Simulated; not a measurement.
**Reading a saddle point**

A first-order saddle point of CH7NOSi, singlet, PBE0-D4/def2-TZVP, with one imaginary mode of 1280i cm⁻¹:

```json
{"atom": "Si1", "x (Å)": "-0.4189", "y (Å)": "0.5690", "z (Å)": "-0.1466"}
{"atom": "N2", "x (Å)": "1.4032", "y (Å)": "0.3543", "z (Å)": "-0.5381"}
{"atom": "O3", "x (Å)": "0.0329", "y (Å)": "1.7737", "z (Å)": "0.7728"}
{"atom": "H4", "x (Å)": "1.2318", "y (Å)": "1.2707", "z (Å)": "0.2278"}
{"atom": "H5", "x (Å)": "-1.0851", "y (Å)": "0.8413", "z (Å)": "-1.4529"}
{"atom": "C6", "x (Å)": "-1.0920", "y (Å)": "-1.0047", "z (Å)": "0.5757"}
{"atom": "H7", "x (Å)": "1.7500", "y (Å)": "0.6116", "z (Å)": "-1.4537"}
{"atom": "H8", "x (Å)": "1.9169", "y (Å)": "-0.4410", "z (Å)": "-0.1798"}
{"atom": "H9", "x (Å)": "-2.1158", "y (Å)": "-0.8370", "z (Å)": "0.9219"}
{"atom": "H10", "x (Å)": "-0.5037", "y (Å)": "-1.3292", "z (Å)": "1.4373"}
{"atom": "H11", "x (Å)": "-1.1193", "y (Å)": "-1.8089", "z (Å)": "-0.1644"}
```

Computed with an electronic-structure code (basis: def2-TZVPP and def2-QZVPP); correlated methods freeze the cores. Extrapolation: Hartree–Fock as exp(−7.88 √X), correlation as X^−2.97.

Task: Which contacts change along the imaginary mode, and what lies on either side? (A judgement: the text doesn't fix the answer.)

Result: By the calculation: The step is CH₇NOSi ([CH3][SiH]([NH2])[OH]) → CH₄OSi ([CH3][SiH][O]) + NH₃ (still joined by a long Si–N bond), with the molecules in contact on both sides. Shortening one way: N2–H4; lengthening the same way: Si1–N2, O3–H4.
```tsv
pair	one side (Å)	saddle (Å)	other side (Å)
N2–H4	3.07	1.21	1.02
Si1–N2	1.71	1.88	1.98
O3–H4	0.96	1.41	2.80
```

Task: Which side is lower, and how far does the saddle lie above each? (Judge from chemistry; the value comes from the calculation.)

Result: Computed: The side with Si1–N2, O3–H4 short is lower by 1.351 eV; the saddle lies 1.813 eV above it and 0.463 eV above the other (CCSD(T) at an estimated basis limit (MP2 extrapolated from triple and quadruple zeta, plus CCSD(T) − MP2 in triple zeta); electronic energies).

The T1 diagnostic stays at or below 0.015.

Labels in which every atom is bracketed show which atoms are joined, not bond orders.

For scale, one of the runs: CCSD(T)/def2-TZVPP, 233 basis functions, launched by `dft run in.yaml --threads 4 --pin off --events-out ev --progress --plain --max-ram 9574MiB`. Time: 79 s of wall clock on 4 CPU threads of an Arm Neoverse V1; the host was shared. Peak host memory: 4.2 GiB.
